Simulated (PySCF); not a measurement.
The complex [V(NCS)4]- (charge -1) contains V(III), shell d2. The structure is a PBE0-D3(BJ)/def2-SVP geometry optimised for multiplicity 3; coordination tetrahedral, point group C3v, metal–donor distances 1.91 Å.

```
13

V     0.0000    0.0000    0.0000
N     1.1027    1.1048    1.1048
C     1.7778    1.7991    1.7991
S     2.6822    2.7278    2.7278
N     1.1040   -1.1040   -1.1040
C     1.7920   -1.7920   -1.7920
S     2.7126   -2.7126   -2.7126
N    -1.1048   -1.1027    1.1048
C    -1.7991   -1.7778    1.7991
S    -2.7278   -2.6822    2.7278
N    -1.1048    1.1048   -1.1027
C    -1.7991    1.7991   -1.7778
S    -2.7278    2.7278   -2.6822
```

Method (PySCF 2.14, density fitting): CASSCF(2,5) with orbitals averaged over all microstates of the shell, strongly contracted NEVPT2 on the averaged canonical orbitals; basis x2c-TZVPall on the metal, x2c-SVPall elsewhere; spin-free X2C; IEF-PCM dichloromethane; spin-orbit coupling by state interaction with the mean-field operator over all roots.

(1) Which term lies lowest, and with what spin?

(2) List the excited states of the same spin.

(3) Which is the lowest state of another spin?

(4) What ligand-field parameters describe the result?

(5) What are the magnetic parameters?

NEVPT2 on the d shell alone tends to put d–d bands too high for such charged or covalently bound ions.

The job took 43 s on one thread of Arm Neoverse V2 (shared host), with 232 basis functions and a peak of 0.92 GiB, launched as `OMP_NUM_THREADS=1 python lf_run.py task.json out`.

Results:

(1) 3A2 (S = 1, orbital degeneracy 1), with 2.0 electrons in the lower (e-type) set and 0.0 in the upper (t2-type) set, by NEVPT2.

(2) By NEVPT2: 3A1 (from 3T2) at 8919 cm⁻¹ (1121 nm); 3E (from 3T2) at 8923 cm⁻¹ (1121 nm); 3E (from 3T1) at 14282 cm⁻¹ (700 nm); 3A2 (from 3T1) at 14299 cm⁻¹ (699 nm); 3A2 (from 3T1) at 22059 cm⁻¹ (453 nm); 3E (from 3T1) at 22084 cm⁻¹ (453 nm). The strongest, at 22084 cm⁻¹, has f = 3.2e-03.

(3) 1E at 11322 cm⁻¹ by NEVPT2; CASSCF alone puts it at 13480 cm⁻¹ above the same ground state.

(4) At CASSCF level (the NEVPT2 levels don't fit a ligand-field model well): orbital energies 0, 0, 8145, 8145, 8148 cm⁻¹; 10Dq = 8146 cm⁻¹ (difference of the means of the two sets); B = 866 cm⁻¹; C = 3402 cm⁻¹; B over its free-ion value at the same level 0.797; rms of the fit 355 cm⁻¹; ζ = 174 cm⁻¹ (free ion 209).

(5) The ground multiplet follows a spin Hamiltonian with S = 1, g = 1.931, 1.931, 1.931, D = -0.01 cm⁻¹, E/|D| = 0.00 (spin-orbit part alone); the lowest levels hold 100 % of the spin-free ground state. μeff is 2.81 μB at 300 K and 2.73 μB at 10 K; the spin-only value is 2.83 μB.
